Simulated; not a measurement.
The numbers below are computed, except where a source is named.
Question: These are the eigenvalues of the occupied orbitals of an atom or ion with whole-number occupations (hartree). Code: a radial shooting solver on a logarithmic mesh with Libxc functionals. Model: scalar-relativistic Kohn-Sham, LDA (Slater exchange, Perdew-Wang correlation), spin-polarised, spherical densities, finite nucleus; Fermi nuclear charge, rms radius of each element as measured or else 0.836 A^(1/3) + 0.57 fm.

orbital  eigenvalue
1s up     -5790.955
1s down   -5790.950
2s up     -1139.405
2s down   -1139.402
2p up     -898.6711
2p down   -898.6683
3s up     -299.8270
3s down   -299.8244
3p up     -234.7745
3p down   -234.7718
3d up     -188.7458
3d down   -188.7432
4s up     -82.91366
4s down   -82.90981
4p up     -61.78048
4p down   -61.77618
4d up     -44.24942
4d down   -44.24483
4f up     -26.97023
4f down   -26.96588
5s up     -20.95803
5s down   -20.95082
5p up     -14.06849
5p down   -14.05959
5d up      -7.93511
5d down    -7.92183
6s up      -4.52309
6p up      -2.84760
6p down    -2.81630
5f up      -2.33714
5f down    -2.31520
7s up      -1.44364

Which element is it, and in what charge state? The configuration may be excited. Open shells, if any, are filled with parallel spins first.

Answer: Z = 104, rutherfordium, charge +4: Rf4+ in [Xe] 4f14 5d10 5f14 6s1 6p6 7s1. The list shows which subshells hold electrons but not how many an open one holds; the 1s level, -5791 hartree, gives Z - s = 107.6 by -(Z - s)^2/2, which with screening and relativity narrows Z to a few neighbours, and the depths of the outer levels then fix element, charge and occupations together.

Timing: the calculation behind this took 0.45 s on one thread (processor not recorded).
